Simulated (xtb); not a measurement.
HClO, charge +1, doublet, at a GFN2-xTB geometry (a state made from the parent by changing its charge; the spin is typed, not shown lowest), atoms displaced at random by about 0.06 Å a coordinate; GFN2-xTB run with xtb.

A correct input:

The xtb input:
```
$ xtb mol.xyz --gfn 2 --chrg 1 --uhf 1 --opt --json

# file mol.xyz
3

O     -0.03938660     0.99571090     0.04235711
H     -0.91531538     1.40177130    -0.02562717
Cl     0.00599737    -0.62005244     0.00173323
```

It converges to -8.47712 Eh.

Edit:
```diff
-$ xtb mol.xyz --gfn 2 --chrg 1 --uhf 1 --opt --json
+$ xtb mol.xyz --gfn 3 --chrg 1 --uhf 1 --opt --json
```

**Question.** Predict the outcome of the edited job.

**Answer.** --gfn 3 names no method. The program accepts it and gives the same energy as the correct input, -8.47712 Eh, so here the slip does no harm.

Edit:
```diff
-$ xtb mol.xyz --gfn 2 --chrg 1 --uhf 1 --opt --json
+$ xtb mol.xyz --gfn 2 --chrg 1 --uhf 1 --opt --optimise --json
```

**Question.** What does the program do after this edit?

**Answer.** An option is misspelt. The program ignores the option; the run is otherwise unchanged.

Edit:
```diff
-$ xtb mol.xyz --gfn 2 --chrg 1 --uhf 1 --opt --json
+$ xtb mol.xyz --gfn 2 --chrg 1 --uhf 1 --opt --iterations 3 --json
```

**Question.** Predict the outcome of the edited job.

**Answer.** --iterations 3 is too few SCF cycles. The run doesn't converge: `-1- scf: Self consistent charge iterator did not converge`.
